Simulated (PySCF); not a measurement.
PySCF input (TPSS/def2-TZVPD):

```python
from pyscf import gto, scf, dft

mol = gto.M(
    atom='''
    C    -1.04362215    0.14891845   -0.14969924
    S     0.55418527   -0.01630678    0.03077809
    H    -1.39596080    0.95534934   -0.78706621
    H    -1.76903875   -0.49975121    0.32998966
    H     0.55976817   -1.08820041    0.86282249
    ''',
    basis='def2-tzvpd',
    charge=1,
    spin=0,
    verbose=4,
)

mf = dft.RKS(mol, xc='tpss').density_fit(auxbasis='def2-universal-jkfit')
mf.grids.level = 3
mf.conv_tol = 1e-9
mf.max_cycle = 100
mf.max_memory = 1500
mf.kernel()
if not mf.converged:
    mf = mf.newton()
    mf.kernel(mf.make_rdm1())
mf.analyze()
```

Output:

```
PySCF version 2.14.0

[INPUT] verbose = 4
[INPUT] num. atoms = 5
[INPUT] num. electrons = 24
[INPUT] charge = 1
[INPUT] spin (= nelec alpha-beta = 2S) = 0
[INPUT] symmetry False subgroup None
[INPUT] Mole.unit = angstrom
[INPUT] Symbol           X                Y                Z      unit          X                Y                Z       unit  Magmom
[INPUT]  1 C     -1.043622150000   0.148918450000  -0.149699240000 AA   -1.972160041030   0.281415085395  -0.282890564656 Bohr   0.0
[INPUT]  2 S      0.554185270000  -0.016306780000   0.030778090000 AA    1.047258382568  -0.030815348174   0.058162160737 Bohr   0.0
[INPUT]  3 H     -1.395960800000   0.955349340000  -0.787066210000 AA   -2.637983592629   1.805348605884  -1.487339578799 Bohr   0.0
[INPUT]  4 H     -1.769038750000  -0.499751210000   0.329989660000 AA   -3.342998741243  -0.944392917320   0.623590081338 Bohr   0.0
[INPUT]  5 H      0.559768170000  -1.088200410000   0.862822490000 AA    1.057808534549  -2.056400743539   1.630498200215 Bohr   0.0

nuclear repulsion = 52.7557329114484
number of shells = 44
number of NR pGTOs = 157
number of NR cGTOs = 110
basis = def2-tzvpd
ecp = {}

******** <class 'pyscf.df.df_jk.DFRKS'> ********
method = DFRKS
initial guess = minao
damping factor = 0
level_shift factor = 0
DIIS = <class 'pyscf.scf.diis.CDIIS'>
diis_start_cycle = 1
diis_space = 8
diis_damp = 0
SCF conv_tol = 1e-09
SCF conv_tol_grad = None
SCF max_cycles = 100
direct_scf = False
XC library pyscf.dft.libxc version 7.1.2
    S. Lehtola, C. Steigemann, M. J. T. Oliveira, and M. A. L. Marques,  SoftwareX 7, 1–5 (2018)
XC functionals = tpss
    J. Tao, J. P. Perdew, V. N. Staroverov, and G. E. Scuseria,  Phys. Rev. Lett. 91, 146401 (2003)
    J. P. Perdew, J. Tao, V. N. Staroverov, and G. E. Scuseria,  J. Chem. Phys. 120, 6898 (2004)
    J. Tao, J. P. Perdew, V. N. Staroverov, and G. E. Scuseria,  Phys. Rev. Lett. 91, 146401 (2003)
    J. P. Perdew, J. Tao, V. N. Staroverov, and G. E. Scuseria,  J. Chem. Phys. 120, 6898 (2004)
radial grids:
    Treutler-Ahlrichs [JCP 102, 346 (1995); DOI:10.1063/1.469408] (M4) radial grids

becke partition: Becke, JCP 88, 2547 (1988); DOI:10.1063/1.454033
pruning grids: <function nwchem_prune>
grids dens level: 3
symmetrized grids: False
atomic radii adjust function: <function treutler_atomic_radii_adjust>
small_rho_cutoff = 0
Set gradient conv threshold to 3.16228e-05
Initial guess from minao.
tot grids = 62424
init E= -438.215541367942
  HOMO = -0.34552336355892  LUMO = -0.170846962122386  gap/eV = 4.75319
cycle= 1 E= -437.818813498506  delta_E= 0.397  |g|= 0.191  |ddm|= 1.58
  HOMO = -0.606473273393383  LUMO = -0.406518099203623  gap/eV = 5.44106
cycle= 2 E= -437.799766602617  delta_E= 0.019  |g|= 0.312  |ddm|= 0.418
  HOMO = -0.589063244085619  LUMO = -0.408861427482933  gap/eV = 4.90354
cycle= 3 E= -437.82360430018  delta_E= -0.0238  |g|= 0.122  |ddm|= 0.302
  HOMO = -0.57862120174559  LUMO = -0.39595512174397  gap/eV = 4.97060
cycle= 4 E= -437.828029991653  delta_E= -0.00443  |g|= 0.0137  |ddm|= 0.0868
  HOMO = -0.580065624581104  LUMO = -0.396946416381166  gap/eV = 4.98293
cycle= 5 E= -437.828069312016  delta_E= -3.93e-05  |g|= 0.0028  |ddm|= 0.0141
  HOMO = -0.579679311410984  LUMO = -0.396792486953625  gap/eV = 4.97660
cycle= 6 E= -437.828071467443  delta_E= -2.16e-06  |g|= 0.00104  |ddm|= 0.00314
  HOMO = -0.579767695780134  LUMO = -0.396850807777707  gap/eV = 4.97742
cycle= 7 E= -437.828071790005  delta_E= -3.23e-07  |g|= 0.000157  |ddm|= 0.000918
  HOMO = -0.579791817751376  LUMO = -0.396866769038727  gap/eV = 4.97764
cycle= 8 E= -437.828071797342  delta_E= -7.34e-09  |g|= 3.17e-05  |ddm|= 0.000157
  HOMO = -0.579793317054591  LUMO = -0.396869314203119  gap/eV = 4.97762
cycle= 9 E= -437.82807179767  delta_E= -3.29e-10  |g|= 5.36e-06  |ddm|= 3.28e-05
  HOMO = -0.579791877333317  LUMO = -0.39686808058768  gap/eV = 4.97761
Extra cycle  E= -437.828071797651  delta_E= 1.93e-11  |g|= 9.33e-06  |ddm|= 1.21e-05
converged SCF energy = -437.828071797651
**** SCF Summaries ****
Total Energy =                        -437.828071797651205
Nuclear Repulsion Energy =              52.755732911448419
One-electron Energy =                 -699.996179841272465
Two-electron Energy =                  209.412375132172826
Two-electron Coulomb Energy =          241.364338412978640
DFT Exchange-Correlation Energy =      -31.951963280805806
HOMO-LUMO gap [eV] =                     4.977610045489541
**** MO energy ****
MO #1   energy= -88.6886099001853  occ= 2
MO #2   energy= -10.3357422525357  occ= 2
MO #3   energy= -8.06723029040317  occ= 2
MO #4   energy= -6.04566155212202  occ= 2
MO #5   energy= -6.04360865812669  occ= 2
MO #6   energy= -6.04060126373814  occ= 2
MO #7   energy= -1.05311907511018  occ= 2
MO #8   energy= -0.857409954103534 occ= 2
MO #9   energy= -0.721828204212521 occ= 2
MO #10  energy= -0.66740453691818  occ= 2
MO #11  energy= -0.591445616095002 occ= 2
MO #12  energy= -0.579791877333317 occ= 2
MO #13  energy= -0.39686808058768  occ= 0
MO #14  energy= -0.265729633023401 occ= 0
MO #15  energy= -0.202543465017889 occ= 0
MO #16  energy= -0.161121229638374 occ= 0
MO #17  energy= -0.139243228527119 occ= 0
MO #18  energy= -0.127564077943413 occ= 0
MO #19  energy= -0.123878948011597 occ= 0
MO #20  energy= -0.110237870846876 occ= 0
MO #21  energy= -0.097653368692258 occ= 0
MO #22  energy= -0.0781197798610681 occ= 0
MO #23  energy= -0.0693232508576544 occ= 0
MO #24  energy= -0.0535364303552576 occ= 0
MO #25  energy= -0.0228463161134925 occ= 0
MO #26  energy= -0.00971924693068498 occ= 0
MO #27  energy= 0.0177595564771766 occ= 0
MO #28  energy= 0.019938770701817  occ= 0
MO #29  energy= 0.02627081440522   occ= 0
MO #30  energy= 0.0418605001171567 occ= 0
MO #31  energy= 0.0679354159994479 occ= 0
MO #32  energy= 0.0766064576684451 occ= 0
MO #33  energy= 0.0855365260473941 occ= 0
MO #34  energy= 0.0947326213659191 occ= 0
MO #35  energy= 0.117689434972192  occ= 0
MO #36  energy= 0.140009770692614  occ= 0
MO #37  energy= 0.143723830979729  occ= 0
MO #38  energy= 0.147696145702562  occ= 0
MO #39  energy= 0.15167499801274   occ= 0
MO #40  energy= 0.163621388292656  occ= 0
MO #41  energy= 0.16858018305119   occ= 0
MO #42  energy= 0.185338817266521  occ= 0
MO #43  energy= 0.222948168245686  occ= 0
MO #44  energy= 0.232773568751948  occ= 0
MO #45  energy= 0.235241251219103  occ= 0
MO #46  energy= 0.268345716262571  occ= 0
MO #47  energy= 0.281319076085552  occ= 0
MO #48  energy= 0.324573748973517  occ= 0
MO #49  energy= 0.351687691440623  occ= 0
MO #50  energy= 0.366579207336175  occ= 0
MO #51  energy= 0.393340106608935  occ= 0
MO #52  energy= 0.44578527095056   occ= 0
MO #53  energy= 0.45865791442198   occ= 0
MO #54  energy= 0.464950089414142  occ= 0
MO #55  energy= 0.486932791692505  occ= 0
MO #56  energy= 0.505138137936012  occ= 0
MO #57  energy= 0.556713112161713  occ= 0
MO #58  energy= 0.676667480222651  occ= 0
MO #59  energy= 0.718047991556869  occ= 0
MO #60  energy= 0.796044163691523  occ= 0
MO #61  energy= 0.806308070299786  occ= 0
MO #62  energy= 0.867370142811012  occ= 0
MO #63  energy= 1.12878735340523   occ= 0
MO #64  energy= 1.20016258093864   occ= 0
MO #65  energy= 1.23224367318483   occ= 0
MO #66  energy= 1.26660907886098   occ= 0
MO #67  energy= 1.27581657298906   occ= 0
MO #68  energy= 1.28053422495462   occ= 0
MO #69  energy= 1.30420552107657   occ= 0
MO #70  energy= 1.31111784397013   occ= 0
MO #71  energy= 1.34903638865057   occ= 0
MO #72  energy= 1.42764368860866   occ= 0
MO #73  energy= 1.46322604510182   occ= 0
MO #74  energy= 1.51989549504976   occ= 0
MO #75  energy= 1.53293115116689   occ= 0
MO #76  energy= 1.5917894376087    occ= 0
MO #77  energy= 1.5968224774674    occ= 0
MO #78  energy= 1.61031951857139   occ= 0
MO #79  energy= 1.73386427058763   occ= 0
MO #80  energy= 1.78069132899349   occ= 0
MO #81  energy= 1.79852034761714   occ= 0
MO #82  energy= 1.83612445113554   occ= 0
MO #83  energy= 1.90990492688434   occ= 0
MO #84  energy= 1.94158473576615   occ= 0
MO #85  energy= 2.01309192504006   occ= 0
MO #86  energy= 2.09217433447401   occ= 0
MO #87  energy= 2.26520063337287   occ= 0
MO #88  energy= 2.32578903535844   occ= 0
MO #89  energy= 2.35139484845326   occ= 0
MO #90  energy= 2.48853601206586   occ= 0
MO #91  energy= 2.50253119903143   occ= 0
MO #92  energy= 2.66088764975915   occ= 0
MO #93  energy= 2.76791934192974   occ= 0
MO #94  energy= 2.77206366953597   occ= 0
MO #95  energy= 2.81143817805533   occ= 0
MO #96  energy= 2.86073049910387   occ= 0
MO #97  energy= 2.94710568841752   occ= 0
MO #98  energy= 3.07319260734955   occ= 0
MO #99  energy= 3.18066973464019   occ= 0
MO #100 energy= 3.19045047475328   occ= 0
MO #101 energy= 3.19285664405639   occ= 0
MO #102 energy= 3.4390136404919    occ= 0
MO #103 energy= 3.47244597964804   occ= 0
MO #104 energy= 4.00222325812179   occ= 0
MO #105 energy= 4.38257302516341   occ= 0
MO #106 energy= 8.54291698036469   occ= 0
MO #107 energy= 8.70173621070611   occ= 0
MO #108 energy= 9.00101431180354   occ= 0
MO #109 energy= 19.8051935727215   occ= 0
MO #110 energy= 21.8229178864356   occ= 0
 ** Mulliken pop on meta-lowdin orthogonal AOs  **
 ** Mulliken pop  **
pop of  0 C 1s            1.99993
pop of  0 C 2s            1.13463
pop of  0 C 3s            0.00513
pop of  0 C 4s            0.00105
pop of  0 C 5s            0.00022
pop of  0 C 6s            0.00055
pop of  0 C 2px           1.06785
pop of  0 C 2py           1.02122
pop of  0 C 2pz           0.87927
pop of  0 C 3px           0.00645
pop of  0 C 3py           0.00304
pop of  0 C 3pz           0.00203
pop of  0 C 4px           0.00048
pop of  0 C 4py           0.00141
pop of  0 C 4pz           0.00113
pop of  0 C 3dxy          0.00200
pop of  0 C 3dyz          0.00261
pop of  0 C 3dz^2         0.00177
pop of  0 C 3dxz          0.00260
pop of  0 C 3dx2-y2       0.00450
pop of  0 C 4dxy          0.00108
pop of  0 C 4dyz          0.00031
pop of  0 C 4dz^2         0.00013
pop of  0 C 4dxz          0.00062
pop of  0 C 4dx2-y2       0.00020
pop of  0 C 5dxy          0.00141
pop of  0 C 5dyz          0.00040
pop of  0 C 5dz^2         0.00007
pop of  0 C 5dxz          0.00136
pop of  0 C 5dx2-y2       0.00016
pop of  0 C 4f-3          0.00085
pop of  0 C 4f-2          0.00067
pop of  0 C 4f-1          0.00019
pop of  0 C 4f+0          0.00081
pop of  0 C 4f+1          0.00064
pop of  0 C 4f+2          0.00055
pop of  0 C 4f+3          0.00126
pop of  1 S 1s            1.99999
pop of  1 S 2s            1.99972
pop of  1 S 3s            1.66218
pop of  1 S 4s            0.00427
pop of  1 S 5s            0.00135
pop of  1 S 6s            0.00068
pop of  1 S 2px           1.99986
pop of  1 S 2py           1.99985
pop of  1 S 2pz           1.99985
pop of  1 S 3px           1.15936
pop of  1 S 3py           1.25745
pop of  1 S 3pz           1.26862
pop of  1 S 4px           0.01110
pop of  1 S 4py           0.01278
pop of  1 S 4pz           0.01054
pop of  1 S 5px           0.00236
pop of  1 S 5py           0.00018
pop of  1 S 5pz           0.00016
pop of  1 S 6px           0.00017
pop of  1 S 6py           0.00003
pop of  1 S 6pz           0.00003
pop of  1 S 7px           0.00007
pop of  1 S 7py           0.00004
pop of  1 S 7pz           0.00003
pop of  1 S 3dxy          0.00575
pop of  1 S 3dyz          0.01120
pop of  1 S 3dz^2         0.00325
pop of  1 S 3dxz          0.00755
pop of  1 S 3dx2-y2       0.01105
pop of  1 S 4dxy          0.00113
pop of  1 S 4dyz          0.00058
pop of  1 S 4dz^2         0.00025
pop of  1 S 4dxz          0.00064
pop of  1 S 4dx2-y2       0.00101
pop of  1 S 5dxy          0.00019
pop of  1 S 5dyz          0.00011
pop of  1 S 5dz^2         0.00031
pop of  1 S 5dxz          0.00014
pop of  1 S 5dx2-y2       0.00083
pop of  1 S 4f-3          0.00020
pop of  1 S 4f-2          0.00002
pop of  1 S 4f-1          0.00024
pop of  1 S 4f+0          0.00017
pop of  1 S 4f+1          0.00024
pop of  1 S 4f+2          0.00065
pop of  1 S 4f+3          0.00035
pop of  2 H 1s            0.76522
pop of  2 H 2s            0.00836
pop of  2 H 3s            0.00460
pop of  2 H 2px           0.00142
pop of  2 H 2py           0.00069
pop of  2 H 2pz           0.00044
pop of  2 H 3px           0.00155
pop of  2 H 3py           0.00068
pop of  2 H 3pz           0.00052
pop of  3 H 1s            0.77240
pop of  3 H 2s            0.00800
pop of  3 H 3s            0.00463
pop of  3 H 2px           0.00154
pop of  3 H 2py           0.00051
pop of  3 H 2pz           0.00030
pop of  3 H 3px           0.00099
pop of  3 H 3py           0.00083
pop of  3 H 3pz           0.00064
pop of  4 H 1s            0.81696
pop of  4 H 2s            0.01385
pop of  4 H 3s            0.00211
pop of  4 H 2px           0.00045
pop of  4 H 2py           0.00321
pop of  4 H 2pz           0.00200
pop of  4 H 3px           0.00177
pop of  4 H 3py           0.00058
pop of  4 H 3pz           0.00063
 ** Mulliken atomic charges  **
charge of    0C =     -0.14857
charge of    1S =      0.56345
charge of    2H =      0.21653
charge of    3H =      0.21016
charge of    4H =      0.15844

WARN: System has nonzero charge 1; the dipole moment is origin-dependent.
Location of origin: [0. 0. 0.]

Dipole moment(X, Y, Z, Debye): -1.47772, -0.60324,  0.41983
```
